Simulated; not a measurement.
Series TiMe3X: binding per atom (eV) at several levels, gas phase, relaxed structures. Core potentials for I in the def2 sets, no spin–orbit coupling. Binding counts from free atoms in the multiplicity of their measured ground term, without zero-point energy. Names give formal oxidation states. The structures are stationary points that may keep the symmetry of their start. Remarks come from the PBE and PBE0 runs and from stability tests at other levels; not every state was tested.

```json
{"species": "TiIMe3 (C3H9ITi)", "state": "singlet", "geometry": "PBE-D4/def2-SVP", "PBE-D4/def2-SVP": "3.82", "PBE0-D4/def2-SVP": "3.71", "PBE0-D4/def2-TZVP": "3.68", "remarks": "–"}
{"species": "Ti(OPh)Me3 (C9H14OTi)", "state": "singlet", "geometry": "r2SCAN-D4/def2-SVP", "PBE-D4/def2-SVP": "4.69", "PBE0-D4/def2-SVP": "4.57", "PBE0-D4/def2-TZVP": "4.52", "remarks": "restricted SCF unstable in HF"}
```

Question: Estimate the rows for TiHMe3 (C3H10Ti) (singlet, PBE0-D4/def2-SVP geometry).

Answer: 
```
         species    state          geometry  PBE-D4/def2-SVP  PBE0-D4/def2-SVP  PBE0-D4/def2-TZVP
TiHMe3 (C3H10Ti)  singlet  PBE0-D4/def2-SVP             3.75              3.65               3.63
```

Timing: 19 timed runs behind this (inputs of 14 to 25 atoms) took 1.4 s to 3.1 min of wall time each (median 16 s), on 4 threads of various Arm Neoverse and Intel Xeon processors. The hosts were shared, so the times are rough. The program was a development build.
